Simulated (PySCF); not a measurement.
From results back to the method.

CBr3F.
SMILES: `FC(Br)(Br)Br`

The closed-shell ground state was solved 4 times with PySCF (density fitting, gas phase), always in the pcSseg-2 basis (261 functions), with these functionals: B97-2, KT3, PBE0 and wB97X-D. Geometry: PBE0-D3(BJ)/def2-TZVP; no solvent, vibrations or thermal averaging. Relativistic effects, spin–orbit coupling among them, are left out although an element past zinc is present.

| row | total energy (Eh) | HOMO (eV) | LUMO (eV) | dipole (D) |
| --- | --- | --- | --- | --- |
| P | -7889.8376 | -7.12 | -3.29 | 0.39 |
| Q | -7862.5768 | -8.08 | -2.30 | 0.43 |
| R | -7860.7265 | -10.16 | -0.40 | 0.47 |
| S | -7859.5531 | -8.34 | -2.23 | 0.45 |

Q: Which functional belongs to which row?

A: P = KT3, Q = B97-2, R = wB97X-D, S = PBE0. By rising HOMO–LUMO gap: KT3 (GGA) 3.83 eV; B97-2 (global hybrid, 21 % exact exchange) 5.78 eV; PBE0 (global hybrid, 25 % exact exchange) 6.11 eV; wB97X-D (range-separated hybrid) 9.76 eV. Total energies of different functionals aren't bounds to one another; each is stationary for its own functional.

Note: wB97X-D ran without an empirical dispersion term, which enters the total energy and its gradient alone.

Wall time of the runs with 5 atoms in the input: B97-2/pcSseg-2 NMR shielding, 43 s; PBE0/pcSseg-2 NMR shielding, 46 s; KT3/pcSseg-2 NMR shielding, 50 s; wB97X-D/pcSseg-2 NMR shielding, 65 s. They ran on one thread of Arm Neoverse V1. This isn't a like-for-like benchmark. The hosts were shared, so the times are rough.
